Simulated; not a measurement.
Values are calculated unless marked as measured or tabulated.
Pt I, configuration [Kr] 4d10 4f14 5s2 5p5.75 5d9 6s1 5f0.25 (fractional occupations, a model configuration).

Code: a radial shooting solver on a logarithmic mesh with Libxc functionals. Model: Dirac Kohn-Sham, LDA (Slater exchange, Perdew-Wang correlation), spin-unpolarised, spherical densities, point nucleus; open shells fill j = l - 1/2 first.

Energy parts (eV):
| part | energy |
|---|---|
| total | -501668.05 |
| kinetic | 574041.60 |
| electron-nucleus | -1261642.39 |
| Hartree | 195366.23 |
| exchange-correlation | -9433.48 |

Orbitals (lengths in bohr, moments of r in powers of bohr):
orbital  occ.  eigenvalue (eV)      <r^2>
1s1/2       2        -78254.40  0.0004064
2s1/2       2        -13740.37   0.006149
2p1/2       2        -13172.07   0.004359
2p3/2       4        -11444.69   0.005549
3s1/2       2        -3229.107    0.04000
3p1/2       2        -2973.752    0.03650
3p3/2       4        -2594.119    0.04296
3d3/2       4        -2167.956    0.03301
3d5/2       6        -2086.077    0.03477
4s1/2       2        -695.5211     0.1948
4p1/2       2        -587.2643     0.1991
4p3/2       4        -496.6002     0.2326
4d3/2       4        -319.0786     0.2470
4d5/2       6        -302.2195     0.2590
5s1/2       2        -104.7404      1.017
4f5/2       6         -75.1715     0.3199
4f7/2       8         -71.7121     0.3292
5p1/2       2         -70.0334      1.205
5p3/2    3.75         -54.8665      1.455
5d3/2       4          -9.6104      3.146
5d5/2       5          -8.2263      3.488
6s1/2       1          -7.7623      9.053
6p1/2       0          -2.7687      17.40
6p3/2       0          -2.0590      22.58
7s1/2       0          -0.4858      199.4
5f5/2    0.25          -0.1829       1648
5f7/2       0          -0.1829       1648

The highest occupied level is 5f5/2 at -0.183 eV. The configuration is held as typed, so some empty levels lie below it. The density falls to 0.001 e/bohr^3 at r = 4.25 bohr. Summed over all electrons, <r^2> = 470.4 bohr^2, which gives a Langevin (diamagnetic) susceptibility term of -373 x 10^-6 cm^3/mol.

Timing: the calculation behind this took 0.36 s (wall time) on one thread (processor not recorded).
